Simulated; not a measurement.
`C[O][Ga]([CH3])[SH]` + H–F → `[CH3][Ga]([F])[SH]` + CH₃OH at 600 K and 1 bar (ligand exchange at a Ga–O bond).

Computed with an electronic-structure code on PBE0-D4/def2-TZVP structures; ΔE is electronic, products minus reactants. CCSD(T)/CBS adds triple-zeta CCSD(T) − MP2 to the extrapolated MP2 energy (def2 sets, frozen cores). This one scheme is used for every species. For Ga outer-core shells are correlated without core-valence functions, which leaves a few kJ/mol of doubt a bond. Scalar relativity is left out up to krypton. Each species was taken in one conformer, which may not be the lowest.

| species | CCSD(T)/CBS energy (Eh) | H − E (kJ/mol) | S (J/(mol·K)) |
| --- | --- | --- | --- |
| `C[O][Ga]([CH3])[SH]` | -2477.27173 | 301.4 | 509.5 |
| H–F | -100.39570 | 42.3 | 194.0 |
| `[CH3][Ga]([F])[SH]` | -2462.06172 | 180.1 | 439.1 |
| CH₃OH | -115.61712 | 163.6 | 277.3 |

H − E and S are ideal-gas, rigid-rotor, harmonic terms from PBE0-D4/def2-TZVP, for one conformer and one mirror image of each species. 1 Eh = 2625.50 kJ/mol, R = 8.31446 J/(mol·K).

Problem. By hand: ΔE, ΔH, ΔS and ΔG.

Solution. ΔE = (-2462.06172) + (-115.61712) − (-2477.27173) − (-100.39570) = -0.01141 Eh = -30.0 kJ/mol. Δ(H − E) = 180.1 + 163.6 − 301.4 − 42.3 = 0.0, so ΔH = -30.0 kJ/mol. ΔS = 439.1 + 277.3 − 509.5 − 194.0 = 12.9 J/(mol·K). ΔG = -30.0 − 600 × (12.9)/1000 = -37.7 kJ/mol.

Problem. By hand: the equilibrium constant, and the temperature at which ΔG would vanish if ΔH and ΔS stayed fixed.

Solution. log₁₀ K = −ΔG/(RT ln 10) = 3.3. ΔH and −TΔS have one sign here, so there is no such temperature.

The number of gas molecules stays the same, so ΔS is small and ΔH decides. A doubt of 5 kJ/mol in ΔE shifts log₁₀ K by 0.4 here. Other conformers and mirror images would add mixing entropy, several J/(mol·K) or more a flexible species. Modes under 60 cm⁻¹, often nearly free rotors, make the harmonic entropy too high. These are equilibria of isolated gas molecules and say nothing of rates. Largest T1 diagnostic: 0.013 (customary marks: 0.02 for closed shells, 0.045 for open ones).

ΔS is within the doubt of such terms, so its sign, and with it that verdict, could turn.

Wall times of runs on species here (2 to 12 atoms): PBE0-D4/def2-TZVP relaxation (4 runs), 0.76 to 90 s each on 2 to 4 threads, plus one NVIDIA H100 GPU for one of the runs; PBE0-D4/def2-TZVP vibrational analysis (4 runs), 1.2 s to 3.4 min each on 2 to 4 threads, plus one NVIDIA H100 GPU for one of the runs. The processor was Arm Neoverse V1 (where recorded). Some hosts and some GPUs were shared with other jobs. The program was a development build.
